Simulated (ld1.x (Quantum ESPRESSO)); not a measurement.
# Which change was made? (Os, PAW)

| Item | Value |
| --- | --- |
| Element | osmium |
| Generator | ld1.x (Quantum ESPRESSO) 7.5 |
| Type | PAW |
| Functional | LDA (PZ) |
| Relativity | fully relativistic |
| Frozen core | [Xe] |
| Valence charge | 22 |
| Reference configuration | 4f13 5d7 6s2 6p0 |
| Partial waves | 6s (bound): rcut 1.85, rcutus 2.45 bohr; 6s channel at -0.1 Ry: rcut 1.85, rcutus 2.45 bohr; 6p (bound, empty): rcut 2.00, rcutus 2.55 bohr; 6p channel at 4.4 Ry: rcut 2.00, rcutus 2.55 bohr; 5d (bound): rcut 1.85, rcutus 2.05 bohr; 5d channel at 0.1 Ry: rcut 1.85, rcutus 2.05 bohr; 4f (bound): rcut 0.40, rcutus 0.45 bohr; 4f channel at -3.55 Ry: rcut 0.40, rcutus 0.45 bohr |
| Local potential | all-electron potential smoothed inside 2.20 bohr (lloc = -2) |
| Core correction | a·sin(br)/r model core, default radius (core density twice the valence density) |
| Augmentation charge | PSQ, inside the norm-conserving radii |

Open shells are filled in proportion to 2j + 1 (rel_dist='average').

Cutoffs, loose and tight: the cutoffs (Ry, on a coarse ladder) from which the occupation-weighted sum of valence levels, in a spherical-Bessel basis at the reference potential, stays within 10 and 1 mRy of its value at 400 Ry. They do not see the model core or the augmentation charge, which bear on the density cutoff. Test errors are all-electron minus pseudo excitation energies from the reference, over the configurations 4f14 5d6 6s2 6p0; 4f14 5d6 6s1 6p0; 4f14 5d6 6s0 6p0; 4f14 5d6.5 6s1.5 6p0; 4f14 5d6 6s0 6p1; 4f14 5d5 6s2 6p0; 4f13 5d7 6s1 6p0; variants that change the core or the reference have their own tests. The largest error is taken over the tests solved by every variant that gives reliable tests at all, those not shown here included: 4f14 5d5 6s2 6p0; 4f14 5d6 6s1 6p0; 4f14 5d6 6s2 6p0.

The base gives: outcome: generated; bound ghosts: not determined; largest test error (meV): -1443.

**Question.** After one change the result is: outcome: failed: find_q: problem finding q. Which change was it?
A. all radii but the core radius scaled by about 1.25 (s 3.04, p 3.18, d 2.56, f 0.56 bohr, rcut 2.30/2.48/2.30/0.50); local potential all-electron potential smoothed inside 2.74 bohr (lloc = -2)
B. all radii but the core radius scaled by about 0.79 (s 1.92, p 2.00, d 1.62, f 0.36 bohr, rcut 1.46/1.58/1.46/0.32); local potential all-electron potential smoothed inside 1.72 bohr (lloc = -2)
C. all radii but the core radius scaled by about 0.86 (s 2.12, p 2.20, d 1.76, f 0.38 bohr, rcut 1.60/1.72/1.60/0.34); local potential all-electron potential smoothed inside 1.90 bohr (lloc = -2)

**Answer.** A. The others give: all radii but the core radius scaled by about 0.86 (s 2.12, p 2.20, d 1.76, f 0.38 bohr, rcut 1.60/1.72/1.60/0.34); local potential all-electron potential smoothed inside 1.90 bohr (lloc = -2) → outcome: failed: run_pseudo: Errors in PS-KS equation | all radii but the core radius scaled by about 0.79 (s 1.92, p 2.00, d 1.62, f 0.36 bohr, rcut 1.46/1.58/1.46/0.32); local potential all-electron potential smoothed inside 1.72 bohr (lloc = -2) → outcome: failed: find_q: too many iterations.

Timing: 4 timed runs behind this (3 unconverged or failed) lasted 0.29 to 5.4 s of wall time each, on one thread (processor not recorded).
